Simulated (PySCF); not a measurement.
**Bonding in `F[SiH2]S[Si@@H](F)C1CCC1`**

Species: C4H10F2SSi2.
Atom-mapped SMILES: `[F:1][SiH2:2][S:3][Si@@H:4]([F:5])[CH:6]1[CH2:7][CH2:8][CH2:9]1` (hydrogens: H10, H11 on Si2; H12 on Si4; H13 on C6; H14, H15 on C7; H16, H17 on C8; H18, H19 on C9)

Cartesian coordinates in Å at the GFN2-xTB level; atoms count from 1:
```
atom  x, y, z in Å
F1     4.3948    0.0561   -0.1124
Si2    3.7372   -1.3967    0.0970
S3     1.9401   -1.1468    1.2243
Si4    0.9502    0.3854    0.0905
F5     0.8970   -0.1318   -1.4409
C6    -0.8195    0.5509    0.7096
C7    -1.7760   -0.6377    0.4600
C8    -2.8196    0.3395   -0.0964
C9    -1.7564    1.4451   -0.1278
H10    4.6272   -2.1432    0.9532
H11    3.4879   -1.8782   -1.2438
H12    1.7317    1.6037    0.0152
H13   -0.8423    0.8453    1.7589
H14   -1.4071   -1.3319   -0.2928
H15   -2.0648   -1.2016    1.3441
H16   -3.2554    0.0740   -1.0571
H17   -3.6216    0.5468    0.6097
H18   -1.3776    1.6364   -1.1300
H19   -2.0356    2.3940    0.3258
```

Bond orders from the PBE0/pcSseg-1 density (PySCF). The structure is a single GFN2-xTB conformer in the gas phase; no vibrational or solvent corrections.

(1) Where do the orders between heavy atoms depart from those drawn in the SMILES?

(2) Give the Mayer order of every bond between heavy atoms, beside its length.

Results:

(1) The largest departure is 0.110, at Si4–F5 (drawn single, 0.890).

(2) 
| bond | drawn as | length (Å) | Mayer order |
| --- | --- | --- | --- |
| F1–Si2 | single | 1.608 | 0.907 |
| Si2–S3 | single | 2.136 | 0.974 |
| S3–Si4 | single | 2.148 | 0.941 |
| Si4–F5 | single | 1.617 | 0.890 |
| Si4–C6 | single | 1.882 | 0.894 |
| C6–C7 | single | 1.546 | 1.008 |
| C7–C8 | single | 1.534 | 1.049 |
| C8–C9 | single | 1.534 | 1.050 |
| C9–C6 | single | 1.542 | 1.007 |

Bonds between the same two heavy elements. F–Si: all 2 within 0.02 of one another (0.890 to 0.907). S–Si: lowest S3–Si4 (0.941, 2.148 Å), highest Si2–S3 (0.974, 2.136 Å). C–C: lowest C9–C6 and C6–C7 (1.007, 1.542 Å), highest C8–C9 and C7–C8 (1.050, 1.534 Å). Bonds named together lie within 0.004.

Problem. And the bonds to hydrogen?

Solution. H–Si: 0.91 to 0.92 (3 bonds); C–H: 0.93 to 0.96 (7 bonds).

Problem. Sum the orders of all bonds at each heavy atom with more than one neighbour and set the sums beside the valence in the SMILES.

Solution. Si2 3.718 (drawn 4), S3 1.915 (drawn 2), Si4 3.638 (drawn 4), C6 3.836 (drawn 4), C7 3.951 (drawn 4), C8 4.007 (drawn 4), C9 3.953 (drawn 4). Orders between atoms that aren't bonded are not in these sums.

For a closed shell the Mayer order of atoms A and B is Σ (PS)μν (PS)νμ over the basis functions μ on A and ν on B, with P the density and S the overlap matrix.

Cost: the PBE0/pcSseg-1 NMR shielding run behind this (19 atoms in its input) took 2.1 min on one thread of Intel Xeon at 2.5 GHz, with a peak memory of 0.98 GiB. The host was shared with other jobs.
